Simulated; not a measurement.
Trial structure: Tetramethyldisiloxane, multiplicity 3.

```xyz
21

C      2.1528     1.4629     0.2223
Si     1.5832    -0.2939     0.7002
C      2.2325    -1.5545    -0.5241
O     -0.0167    -0.3199     0.7862
Si    -1.6261    -0.1236     0.5756
C     -1.9276     1.6931     0.0446
C     -2.3452    -1.2961    -0.6956
H      1.8177     1.6951    -0.8527
H      1.7062     2.2273     0.8462
H      3.2350     1.5913     0.2399
H      1.9761    -0.6072     2.0550
H      1.8206    -2.5872    -0.2879
H      3.3133    -1.6306    -0.4549
H      1.9476    -1.3474    -1.5558
H     -2.1869    -0.3500     1.9512
H     -1.5863     1.8519    -0.9871
H     -3.0488     1.8891    -0.0083
H     -1.4941     2.3860     0.7325
H     -2.1056    -2.3392    -0.4168
H     -2.0142    -1.1419    -1.6746
H     -3.4334    -1.2053    -0.6960
```
Charge 0, spin multiplicity 3.

The numbers are results of PBE0/def2-SVP, unrestricted, not measurements.

After 68 energy evaluations the energy has fallen by 94.0 kcal/mol and it ends as separated C4H13OSi2 + H (closest contact H15···H21 3.5 Å), SMILES C[Si](C)O[SiH](C)C.[H]. Against the intended bonding: No longer counted as bonds: Si5–H15 (1.50 → 4.31 Å). The end point (C1): very flat minimum (lowest mode 7i cm⁻¹; its symmetry is not resolved).

Final geometry:
```xyz
21

C      2.1517     1.3961     0.5368
Si     1.5051    -0.3611     0.6307
C      2.4985    -1.5009    -0.4745
O     -0.1013    -0.4075     0.1919
Si    -1.2847     0.0048    -0.9091
C     -1.9363     1.7263    -0.5060
C     -2.6556    -1.2759    -0.7851
H      2.1193     1.7754    -0.4974
H      1.5536     2.0722     1.1675
H      3.1967     1.4486     0.8825
H      1.5737    -0.8446     2.0445
H      2.1060    -2.5287    -0.4334
H      3.5550    -1.5284    -0.1628
H      2.4614    -1.1641    -1.5228
H     -1.6969    -0.4374     3.3542
H     -2.7429     2.0097    -1.2002
H     -2.3399     1.7474     0.5213
H     -1.1427     2.4855    -0.5770
H     -2.2806    -2.2844    -1.0151
H     -3.4732    -1.0437    -1.4850
H     -3.0669    -1.2897     0.2390
```

At this level the state lies 93.9 kcal/mol above the end found at multiplicity 1. At the end point <S²> = 2.00. Which piece holds the spin is not read from the run. Distances between the pieces and their soft modes are only loosely converged. Bonds are judged by distance (1.2 times the sum of covalent radii, 1.32 for bridging hydrogen, 1.5 where pieces are held stiffly; atoms across a flat four-ring of two O, N, S or halogen bridges, and doubly bridged s-block atoms, are not joined).
